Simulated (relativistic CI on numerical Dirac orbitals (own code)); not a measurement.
# Electric-dipole transitions in Fr⁵²⁺

These numbers are calculated, not measured: Dirac-Coulomb-Breit CI, orbitals from a KLI potential per configuration, QED by a radiative potential, unscaled Slater integrals (own radial code, finite nucleus).

Configuration list (outside the closed core [Ar] 3d10): 4s2 4p5, 4s 4p6, 4s2 4p4 4d, 4s2 4p4 4f, 4s 4p5 4d, 4s 4p5 4f, 4s2 4p3 4d 4f, 4p6 4d, 4s 4p4 4d2, 4p6 4f, 4s 4p4 4f2, 4p5 4d 4f, 4s2 4p4 5s, 4s2 4p4 5p, 4s2 4p3 4f 5s, 4p6 5s, 4s 4p4 4d 5s, 4s2 4p4 5d, 4s 4p5 5s, 4s2 4p4 5f, 4s 4p5 5p, 4s2 4p4 5g, 4p5 4f 5s, 4s 4p5 5d, 4s 4p5 5f, 4s2 4p4 6s, 4s 4p5 5g, 4s2 4p3 4d2, 4s2 4p2 4d3, 4s2 4p2 4d2 4f, 4s 4p3 4d3, 4s 4p3 4d2 4f, 4s2 4p2 4d2 5s, 4p5 4d2, 4p4 4d3, 4p4 4d2 4f, 4p4 4d2 5s, 4p5 4d 5s, 4p4 4d 4f 5s, 4p4 4d 5s2, 4s2 4p3 5s2, 4s2 4p2 4d 5s2, 4s2 4p2 4f 5s2, 4s 4p3 4d 5s2, 4s 4p3 4f 5s2. Double excitations out of closed p, d and f shells are left out; levels of such configurations are missing from the list, as are those of other unlisted configurations, and high levels can miss mixing partners. These lack a partner that the ground configuration has and come out too high: 4s2 4p4 5p, 4s2 4p4 5d, 4s 4p5 5s, 4s2 4p4 5f, 4s 4p5 5p.

```csv
λ vac (Å),Lower,Upper,A (s⁻¹),gf,Branching (%)
26.849,4s2 4p3 4d2 2G°_7/2 [18],4s2 4p2 4d3 2D_5/2 [366],6.05e+12,3.93e+00,63.8
27.076,4s2 4p4 4d 4D_3/2 [2],4s2 4p3 4d2 4P°_1/2 [95],6.77e+12,1.49e+00,82.5
27.145,4s2 4p4 4d 2D_3/2 [6],4s2 4p3 4d2 2D°_3/2 [114],6.35e+12,2.81e+00,93.3
27.163,4s2 4p4 4d 4D_5/2 [3],4s2 4p3 4d2 4D°_3/2 [96],5.16e+12,2.28e+00,68.7
27.231,4s2 4p4 4d 2F_7/2 [5],4s2 4p3 4d2 2D°_5/2 [98],5.21e+12,3.47e+00,72.9
27.245,4s2 4p4 4d 2D_5/2 [13],4s2 4p3 4d2 2P°_3/2 [198],5.81e+12,2.58e+00,76.5
27.264,4s2 4p4 4d 2F_7/2 [5],4s2 4p3 4d2 2F°_7/2 [97],6.17e+12,5.50e+00,83.8
27.293,4s2 4p4 4d 4F_9/2 [9],4s2 4p3 4d2 4D°_7/2 [150],5.98e+12,5.34e+00,98.6
27.397,4s2 4p4 4d 4D_5/2 [3],4s2 4p3 4d2 2D°_5/2 [94],2.70e+12,1.82e+00,62.7
27.402,4s2 4p4 4d 2F_7/2 [8],4s2 4p3 4d2 4P°_5/2 [142],5.91e+12,3.99e+00,97.5
27.423,4s2 4p4 4d 2D_5/2 [11],4s2 4p3 4d2 2P°_3/2 [180],4.71e+12,2.12e+00,95.8
27.492,4s2 4p4 4d 4F_9/2 [9],4s2 4p3 4d2 4F°_9/2 [141],3.15e+12,3.56e+00,88.7
27.565,4s2 4p4 4d 2P_1/2 [10],4s2 4p3 4d2 2D°_3/2 [149],5.08e+12,2.32e+00,96.2
27.567,4s2 4p4 4d 2D_5/2 [11],4s2 4p3 4d2 2D°_5/2 [176],5.08e+12,3.47e+00,85.6
27.585,4s2 4p4 4d 2D_5/2 [11],4s2 4p3 4d2 2F°_7/2 [175],4.14e+12,3.78e+00,96.6
27.618,4s2 4p4 4d 2F_7/2 [8],4s2 4p3 4d2 4F°_7/2 [139],4.00e+12,3.66e+00,92.0
27.636,4s2 4p4 4d 2F_7/2 [8],4s2 4p3 4d2 2G°_9/2 [138],3.56e+12,4.07e+00,80.8
27.651,4s2 4p5 2P°_3/2 [1],4s2 4p4 4d 2S_1/2 [26],7.22e+12,1.66e+00,100.0
27.670,4s2 4p4 4d 4F_9/2 [9],4s2 4p3 4d2 4G°_11/2 [140],4.25e+12,5.85e+00,100.0
27.722,4s2 4p5 2P°_3/2 [1],4s2 4p4 4d 2P_3/2 [25],4.67e+12,2.15e+00,100.0
27.766,4s2 4p5 2P°_3/2 [1],4s2 4p4 4d 2D_5/2 [24],4.91e+12,3.41e+00,100.0
27.890,4s2 4p4 4d 4F_9/2 [9],4s2 4p3 4d2 2H°_9/2 [135],1.46e+12,1.70e+00,70.7
28.024,4s2 4p5 2P°_1/2 [7],4s2 4p4 4d 2D_3/2 [107],3.38e+12,1.59e+00,98.9
28.108,4s2 4p3 4d2 2G°_7/2 [18],4s2 4p2 4d3 2G_7/2 [347],4.32e+12,4.09e+00,89.7
28.347,4s2 4p4 4d 2D_5/2 [24],4s2 4p3 4d2 2G°_7/2 [391],4.35e+12,4.19e+00,57.1
28.482,4s2 4p4 4d 2D_5/2 [13],4s2 4p3 4d2 2F°_7/2 [164],2.50e+12,2.43e+00,79.7
28.817,4s2 4p4 4d 2F_7/2 [5],4s2 4p3 4d2 2G°_9/2 [88],1.34e+12,1.67e+00,99.5
28.909,4s2 4p4 4d 4D_3/2 [2],4s2 4p3 4d2 4G°_5/2 [85],1.27e+12,9.54e-01,69.4
28.992,4s2 4p4 4d 4D_5/2 [3],4s2 4p3 4d2 4H°_7/2 [87],1.52e+12,1.53e+00,87.4
32.555,4s2 4p3 4d2 2G°_7/2 [18],4s 4p4 4d2 2G_7/2 [288],2.28e+12,2.89e+00,56.7
33.562,4s2 4p4 4d 4D_5/2 [3],4s 4p5 4d 4D°_5/2 [74],1.20e+12,1.21e+00,58.7
33.784,4s2 4p4 4d 2F_7/2 [5],4s 4p5 4d 4F°_7/2 [73],1.03e+12,1.40e+00,59.2
34.576,4s2 4p4 4d 4F_9/2 [9],4s 4p5 4d 4F°_9/2 [78],9.99e+11,1.79e+00,81.2
40.599,4s2 4p4 4d 2G_7/2 [23],4s2 4p4 4f 2H°_9/2 [204],2.49e+12,6.15e+00,99.1
40.658,4s2 4p4 4d 4F_5/2 [22],4s2 4p4 4f 2G°_7/2 [202],2.08e+12,4.13e+00,88.6
41.199,4s2 4p4 4d 2F_7/2 [5],4s2 4p4 4f 2G°_9/2 [57],1.90e+12,4.84e+00,98.4
41.775,4s2 4p4 4d 2D_5/2 [24],4s2 4p3 4d2 2F°_7/2 [223],1.83e+12,3.82e+00,42.3
42.194,4s2 4p4 4d 2D_3/2 [6],4s2 4p4 4f 2F°_5/2 [60],8.69e+11,1.39e+00,82.8
42.462,4s2 4p4 4d 4D_5/2 [3],4s2 4p4 4f 4F°_7/2 [50],7.80e+11,1.69e+00,95.2
45.014,4s2 4p5 2P°_1/2 [7],4s2 4p4 4d 2D_3/2 [53],1.49e+12,1.81e+00,94.7
45.335,4s2 4p4 4d 2F_7/2 [8],4s2 4p3 4d2 4F°_9/2 [63],7.19e+11,2.22e+00,61.2
45.452,4s2 4p5 2P°_3/2 [1],4s2 4p4 4d 2D_5/2 [13],1.30e+12,2.42e+00,100.0
46.064,4s2 4p4 4d 4F_9/2 [9],4s2 4p4 4f 4G°_11/2 [62],9.02e+11,3.44e+00,100.0
46.164,4s2 4p5 2P°_3/2 [1],4s2 4p4 4d 2P_3/2 [12],9.14e+11,1.17e+00,100.0
46.295,4s2 4p4 4d 2D_5/2 [13],4s2 4p3 4d2 2F°_7/2 [69],1.61e+12,4.13e+00,79.5
```

Terms are leading LS components. Brackets give the number of a level in order of energy, since labels repeat. The list gives strong lines, with weight on those to low levels, without lines whose two gauges differ by over a factor of 2.5, among the lowest 400 of 9444 levels, so that lines to higher ones, which can be the strongest, are missing. Levels whose partners in the same complex of configurations lie outside the list can be far off, and so can their lines. Rates are taken at the computed energies, electric ones in the length gauge.

At this charge energies of transitions that change n are usually good to better than 1 %, and those within a shell (Δn = 0) to a few per cent.

LS names give the leading component of a level, which can be under half, so a name can repeat, a term be missing and a line seem to break the LS rules.

The run behind this took 14 s of wall time on one thread of AMD EPYC 9R45 (Zen 5). The host was shared with other jobs, which can slow a run.
